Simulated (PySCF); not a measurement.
Here is a job for PySCF.
```python
from pyscf import gto, scf, dft

mol = gto.Mole()
mol.atom = '''
    Cl   -0.000000   -0.000000   -1.746255
    I     0.000000    0.000000    0.560119
'''
mol.basis = 'def2-svp'
mol.ecp = {'I': 'def2-svp'}
mol.charge = 0
mol.spin = 0
mol.verbose = 5
mol.build()

mf = dft.RKS(mol)
mf.xc = 'm06l'
mf.kernel()
mf.analyze()
```

Question: What number of basis functions does M06L/def2-SVP run with PySCF give?

Answer: 44

Question: Estimate the total energy that M06L/def2-SVP returns for this input.

Answer: -757.9156 Eh

Question: What is the computed nuclear repulsion energy (M06L/def2-SVP)?

Answer: 97.5125 Eh

Question: What HOMO-LUMO gap does M06L/def2-SVP give?

Answer: 2.61 eV
